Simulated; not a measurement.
Cr II, 23 electrons, occupied as [Ar] 3d5.

All-electron calculation, non-relativistic Kohn-Sham, exchange-only B88, spin-polarised, spherical densities, point nucleus; open shells are filled with parallel spins first. Program: a radial shooting solver on a logarithmic mesh with Libxc functionals.

Energy parts (eV):
total: -28387.765
kinetic: 28387.765
electron-nucleus: -67351.865
Hartree: 11872.273
exchange: -1295.939

Orbitals (lengths in bohr, moments of r in powers of bohr; r(max) is where P^2 peaks; r(90%) holds 90 % of the orbital's charge):
orbital,occ.,eigenvalue (eV),<1/r>,r(max),r(90%),<r^2>
1s up,1,-5841.246,23.52,0.04224,0.114,0.005526
1s down,1,-5841.277,23.52,0.04224,0.114,0.005526
2s up,1,-663.5041,4.973,0.2462,0.460,0.1037
2s down,1,-661.7300,4.983,0.2460,0.458,0.1033
2p up,3,-564.6767,4.921,0.1987,0.428,0.08396
2p down,3,-563.3470,4.930,0.1985,0.427,0.08352
3s up,1,-79.8188,1.546,0.7839,1.37,0.9611
3s down,1,-74.8519,1.542,0.7841,1.37,0.9638
3p up,3,-52.5137,1.417,0.8008,1.50,1.116
3p down,3,-47.5776,1.412,0.8014,1.51,1.123
3d up,5,-10.4193,1.000,0.8359,2.50,2.638

The highest occupied level is 3d up at -10.419 eV. Summed over all electrons, <r^2> = 22.55 bohr^2, which gives a Langevin (diamagnetic) susceptibility term of -17.9 x 10^-6 cm^3/mol. Spin moment in Bohr magnetons: 5.

Run time: the run behind this took 0.23 s of wall time on one thread (processor not recorded).
